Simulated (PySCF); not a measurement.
C4H3FOSi, SMILES C#C[Si](C#C)(O)F. Atoms are numbered in the order given.

```xyz
10

C     -0.4237     2.0808     1.9182
C     -0.3674     1.1381     1.1462
Si    -0.2545    -0.2349    -0.0319
O     -0.4367    -1.6392     0.8020
F     -1.4416    -0.0775    -1.1225
C      1.3147    -0.2087    -0.9567
C      2.3754    -0.2038    -1.5608
H     -0.4770     2.9092     2.6029
H     -0.1955    -2.4537     0.3446
H      3.3093    -0.1949    -2.0955
```
Charge 0, spin multiplicity 1.

Coordinates come from a r2SCAN-D4/def2-SVP optimisation. This is a generated structure with no PubChem entry under its InChIKey; it may be hypothetical. Other conformers were not sampled.

The numbers are results of PBE/def2-TZVP (PySCF), not measurements.

ESP charges are fitted to the potential on shells at 1.4 to 2.0 van der Waals radii. Atomic charges (e):

| atom | Löwdin | meta-Löwdin | IAO | ESP fit | Mulliken |
|---|---|---|---|---|---|
| C1 | ? | -0.12 | -0.15 | -0.34 | -0.11 |
| C2 | ? | -0.31 | -0.36 | -0.08 | -0.16 |
| Si3 | -0.02 | 1.33 | 1.50 | 0.83 | 0.61 |
| O4 | ? | -0.71 | -0.76 | -0.64 | -0.46 |
| F5 | 0.05 | -0.48 | -0.51 | -0.28 | -0.27 |
| C6 | ? | -0.32 | -0.37 | -0.28 | -0.18 |
| C7 | ? | -0.13 | -0.16 | -0.23 | -0.12 |
| H8 | 0.13 | 0.18 | 0.21 | 0.30 | 0.18 |
| H9 | 0.19 | 0.36 | 0.38 | 0.43 | 0.32 |
| H10 | 0.13 | 0.18 | 0.21 | 0.28 | 0.17 |

### Question
Fill in the missing entries. (An estimate is asked for; the answer gives what the named calculation found.)

### Answer

- C1, Löwdin: -0.06
- C2, Löwdin: -0.15
- O4, Löwdin: -0.05
- C6, Löwdin: -0.16
- C7, Löwdin: -0.07

Computed Mayer and Wiberg (Löwdin basis) orders of the bonds:
| bond | Mayer | Wiberg |
|---|---|---|
| C1–C2 | 2.64 | 2.97 |
| C2–Si3 | 1.04 | 1.10 |
| Si3–O4 | 1.30 | 1.69 |
| Si3–F5 | 1.19 | 1.69 |
| Si3–C6 | 1.01 | 1.09 |
| C6–C7 | 2.65 | 2.98 |
| C1–H8 | 0.98 | 0.92 |
| O4–H9 | 0.87 | 1.01 |
| C7–H10 | 0.98 | 0.92 |
